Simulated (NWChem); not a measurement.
```csv
,SMILES,formula,geometry optimised at
A,C=C/C=N/[SiH3],C3H7NSi,B3LYP/6-31G* (spherical d)
B,[SiH3][Si@@H](F)C=O,CH5FOSi2,PBE0/def2-SVP
C,C1C=CB(O)C=1,C4H5BO,PBE0/def2-SVP
D,[SiH3]C1=NCC1,C3H7NSi,B3LYP/6-31G* (spherical d)
```

Task: Rank by dipole moment, lowest first, as NWChem gives it at Hartree-Fock/def2-TZVP. Flexible species stand in one conformer each, which need not be the lowest.

Result: B (1.21 D), C (1.52 D), A (1.91 D), D (2.28 D)
